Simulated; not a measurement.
Species: F4+. Configuration: [He] 2s1.75 2p1.25 (fractional occupations, a model configuration). Calculated with a radial shooting solver on a logarithmic mesh with Libxc functionals: scalar-relativistic Kohn-Sham, HCTH/407, spin-unpolarised, spherical densities, finite nucleus; Fermi nuclear charge, rms radius 2.8976 fm.

Normalised radial functions P(r) = r R(r), r in bohr:

r,1s,2s,2p
0.01353,0.6225,0.1747,0.0051
0.01652,0.7398,0.2075,0.0075
0.02018,0.8741,0.2449,0.0109
0.02465,1.0254,0.2867,0.0160
0.02986,1.1854,0.3305,0.0229
0.03648,1.3643,0.3788,0.0332
0.04455,1.5501,0.4276,0.0477
0.05441,1.7338,0.4734,0.0681
0.06646,1.9027,0.5112,0.0965
0.08053,2.0358,0.5335,0.1334
0.09836,2.1255,0.5337,0.1846
0.1201,2.1458,0.5005,0.2516
0.1467,2.0798,0.4235,0.3368
0.1778,1.9270,0.2999,0.4367
0.2172,1.6789,0.1154,0.5584
0.2652,1.3614,-0.1220,0.6934
0.324,1.0127,-0.3968,0.8323
0.3925,0.6924,-0.6695,0.9568
0.4794,0.4133,-0.9232,1.0576
0.5856,0.2126,-1.0978,1.1040
0.7153,0.0912,-1.1509,1.0737
0.8667,0.0329,-1.0717,0.9650
1.059,0.0087,-0.8727,0.7801
1.293,0.0017,-0.6131,0.5584
1.579,0.0002,-0.3669,0.3490
1.913,0.0000,-0.1869,0.1895
2.337,0.0000,-0.0729,0.0809
2.854,0.0000,-0.0213,0.0266

1s: eigenvalue -776.80 eV, 0 radial nodes, <r> = 0.176 bohr, 90 % of the charge inside 0.314 bohr. 2s: eigenvalue -117.05 eV, 1 radial node at r = 0.241 bohr, <r> = 0.838 bohr, 90 % of the charge inside 1.30 bohr. 2p: eigenvalue -99.213 eV, 0 radial nodes, <r> = 0.776 bohr, 90 % of the charge inside 1.27 bohr.

Time and hardware: the run behind this took 0.09 s on one thread (processor not recorded).
